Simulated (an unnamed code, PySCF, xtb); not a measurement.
Energy difference R1 + R2 → P1, each structure at its B3LYP-D3(BJ)/def2-SVP stationary point, reached from a drawn start (curvature not checked).
P1, CH3F3O4S (SMILES O.O=S(=O)(O)C(F)(F)F) (charge 0, multiplicity 1):
```xyz
12

H      1.232    -0.355    -0.915
O      0.843     0.561    -1.150
S      0.164     1.147     0.160
O      0.780     0.548     1.347
O     -0.026     2.571     0.015
C     -1.515     0.334     0.028
F     -2.234     0.626     1.100
F     -2.147     0.737    -1.061
F     -1.342    -0.996    -0.033
O      1.663    -1.659    -0.134
H      0.923    -2.283    -0.098
H      1.661    -1.231     0.743
```
R1, CHF3O3S (SMILES O=S(=O)(O)C(F)(F)F) (charge 0, multiplicity 1, Z-matrix in Å and degrees):
```
S
O 1 1.4439
O 1 1.4527 2 124.60
O 1 1.6268 2 107.26 3 -128.89
H 4 0.9742 1 108.42 2 156.88
C 1 1.8739 2 107.53 4 -105.22
F 6 1.3223 1 110.13 2 46.99
F 6 1.3239 7 109.90 1 119.74
F 6 1.3310 7 109.60 8 120.53
```
R2, H2O (SMILES O) (charge 0, multiplicity 1):
```tsv
atom	x (Å)	y (Å)	z (Å)
O	0.0000	0.0000	0.4007
H	0.0000	0.7570	-0.2004
H	0.0000	-0.7570	-0.2004
```

```
level                                                                 reaction energy (kcal/mol)  minus MP2/CBS(aug-cc-pV(T+d)Z, aug-cc-pV(Q+d)Z) + ΔCCSD(T)/aug-cc-pV(D+d)Z
--------------------------------------------------------------------  --------------------------  --------------------------------------------------------------------------
GFN1-xTB                                                                                  -12.82                                                                        0.27
HF/aug-cc-pV(D+d)Z                                                                         -7.83                                                                        5.26
HF/aug-cc-pV(T+d)Z                                                                         -7.55                                                                        5.55
SVWN5/def2-TZVPPD                                                                         -20.80                                                                       -7.70
PBE-D4/def2-TZVPPD                                                                        -13.26                                                                       -0.16
B3LYP/def2-TZVPPD                                                                         -10.29                                                                        2.80
B3LYP-D4/def2-TZVPPD                                                                      -12.70                                                                        0.39
PBE0/def2-TZVPPD                                                                          -12.10                                                                        1.00
wB97X-V/def2-TZVPPD                                                                       -12.84                                                                        0.26
wB97M-V/def2-TZVPPD                                                                       -12.88                                                                        0.22
MP2/aug-cc-pV(Q+d)Z                                                                       -13.04                                                                        0.05
SCS-MP2/aug-cc-pV(Q+d)Z                                                                   -11.38                                                                        1.71
CCSD/aug-cc-pV(D+d)Z                                                                      -11.96                                                                        1.13
MP2/CBS(aug-cc-pV(T+d)Z, aug-cc-pV(Q+d)Z) + ΔCCSD(T)/aug-cc-pV(D+d)Z                      -13.10                                                                        0.00
```

 The comparison column counts from a level with limits of its own.

P less R. No zero-point or thermal terms. One arrangement of each flexible species, with no search for the lowest. No counterpoise correction.

Cores are frozen in the correlated methods. CBS: X⁻³ extrapolation of the correlation energy, Hartree–Fock from the larger set.

Run with the unnamed code with Gaussian orbitals; PySCF for the D3/D4 terms; xtb for the GFN methods. All values are computed, each at the level named.
